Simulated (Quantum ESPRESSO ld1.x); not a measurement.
The numbers below are computed, except where a source is named.
Q: The aim is neutral americium in [Rn] 5f7 7s2. This ld1.x (Quantum ESPRESSO 7.5) run was made with `OMP_NUM_THREADS=1 ld1.x < ld1.in > ld1.out`. Can the result be used? Name any fault.

```
 &input
    zed=95.0,
    iswitch=1,
    rel=0,
    lsd=2,
    dft='PZ',
    config='[Rn] 5f7 7s2',
    verbosity='high',
    prefix='ld1',
    max_out_wfc=37,
    file_charge='ld1.rho',
 /
```

Output (excerpt):

```
     Program LD1 v.7.5 starts

 %%%%%%%%%%%%%%%%%%%%%%%%%%%%%%%%%%%%%%%%%%%%%%%%%%%%%%%%%%%%%%%%%%%%%%%%%%%%%%
     Error in routine ld1_readin (1):
     lsd not correct
 %%%%%%%%%%%%%%%%%%%%%%%%%%%%%%%%%%%%%%%%%%%%%%%%%%%%%%%%%%%%%%%%%%%%%%%%%%%%%%

     stopping ...
```

A: No (refused). The line at issue: lsd=2. The program stops in ld1_readin with "lsd not correct": lsd takes 0 or 1. The sound input gives -27689.8917 hartree.
